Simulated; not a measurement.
A set of 12 reactions (group exchange), with CCSD(T)/CBS values in kJ/mol:

```
                                                                               reaction      ΔE
                                                         `BSC` + `CBS` → `BCBS` + CH₃SH    92.1
                            `C=C=[N][AlH2]` + `C#CB(F)F` → `F[B](F)[AlH2]` + `C#CN=C=C`   260.1
                                `C[Si](O)(F)F` + `CC(O)CO` → `O[Si](O)(F)F` + `CC(C)CO`  -125.1
                                     `C[Se][AlH][BH]S` + `OF` → `C[Se][AlH][F]` + `OBS`  -744.4
`[F][Sn]([F])([F])[SiH3]` + `F[SiH](Cl)Cl` → `F[Si]([SiH3])(Cl)Cl` + `[F][SnH]([F])[F]`    51.5
                          `CC([SiH3])I` + `C[BH][GaH2]` → `[SiH3][BH][GaH2]` + `CC(C)I`    36.8
                                      `CNB(F)[SiH3]` + `NCSS` → `CNB(F)S` + `NCS[SiH3]`  -140.5
                                `[NH2][GaH][NH2]` + `[AlH3]` → `[NH2][GaH][AlH2]` + NH₃    14.3
                 `BC[SiH](F)Cl` + `C[SiH2]B[SiH3]` → `B[SiH](C)B[SiH3]` + `C[SiH](F)Cl`    31.2
                         `C[O][In]([CH3])[SH]` + `FCS` → `[CH3][In]([SH])[SH]` + `COCF`   -77.4
           `[OH][GeH]([OH])[Cl]` + `COC(C)(F)F` → `[CH3][GeH]([OH])[Cl]` + `COC(O)(F)F`    43.3
                `N[SiH](Cl)N[SiH3]` + `N[SiH2]F` → `N[Si@H](Cl)[Si@@H](N)F` + `N[SiH3]`    94.0
```

Program: an electronic-structure code. Geometries: PBE0-D4/def2-TZVP. ΔE: electronic, gas phase. CBS: MP2 limit from def2 TZ/QZ plus the TZ coupled-cluster correction, frozen cores. This one scheme is used for every species. DFT in def2-TZVPP. B3LYP here is the variant with VWN-RPA as its local correlation; programs differ in this. def2 core potentials past Kr. For Ga, Ge, I, In, Se, Sn outer-core shells are correlated without core-valence functions, which leaves a few kJ/mol of doubt a bond. Scalar relativity is left out up to krypton. One conformer a species, not always the lowest.

Question: Give the mean, mean absolute and largest difference (level minus CCSD(T)/CBS, kJ/mol) for: PBE-D4, r2SCAN-D4, PBE0-D4, B3LYP-D4, ωB97X-V, B2PLYP, PBE, B3LYP, MP2/def2-TZVPP, CCSD/def2-TZVPP, CCSD(T)/def2-TZVPP, MP2/def2-QZVPP, MP2/CBS(def2), CCSD/CBS(def2). (An estimate is asked.)

Answer: Computed: 
```
             level  mean  mean absolute  largest
            PBE-D4  -0.7           17.2     53.4
         r2SCAN-D4  -0.7            6.0     14.8
           PBE0-D4  -3.0           11.3     27.5
          B3LYP-D4   0.8            6.0     18.4
           ωB97X-V  -0.1            5.7     17.6
            B2PLYP   0.5            1.8      4.3
               PBE  -1.1           16.8     48.1
             B3LYP   0.3            5.9     10.8
    MP2/def2-TZVPP  -0.6            7.6    -25.9
   CCSD/def2-TZVPP  -1.5            2.9     -8.1
CCSD(T)/def2-TZVPP  -0.5            2.5      9.9
    MP2/def2-QZVPP  -0.2            8.4    -33.5
     MP2/CBS(def2)   0.0            8.6    -35.8
    CCSD/CBS(def2)  -0.9            2.5    -10.7
```

The largest T1 diagnostic in the set is 0.015, for `C#CN=C=C` (customary mark 0.02).

CCSD(T)/CBS is a level of theory with its own doubt, and the functionals carry their triple-zeta basis error, so these figures describe this set and don't rank the functionals.

Wall times of runs on species here (3 to 15 atoms): PBE-D4/def2-TZVPP single point (48 runs), 0.35 to 10 s each on 2 to 4 threads, plus one NVIDIA H100 GPU for 2 of the runs; B3LYP-D4/def2-TZVPP single point (48 runs), 0.41 to 13 s each on 2 to 4 threads, plus one NVIDIA H100 GPU for 2 of the runs; wB97X-V/def2-TZVPP single point (48 runs), 0.81 to 25 s each on 2 to 4 threads, plus one NVIDIA H100 GPU for 2 of the runs; CCSD(T)/def2-QZVPP single point (8 runs), 4.9 to 49 s each on 2 to 4 threads, plus one NVIDIA H100 GPU for 3 of the runs; PBE0-D4/def2-TZVP relaxation (48 runs), 1.1 s to 5.3 min each on 2 to 4 threads, plus one NVIDIA H100 GPU for 2 of the runs; PBE0-D4/def2-TZVP vibrational analysis (38 runs), 3.3 s to 5.5 min each on 2 to 4 threads, plus one NVIDIA H100 GPU for one of the runs. They ran on various AMD EPYC, Arm Neoverse and Intel Xeon processors (where recorded). Some hosts and some GPUs were shared with other jobs. The program was a development build.
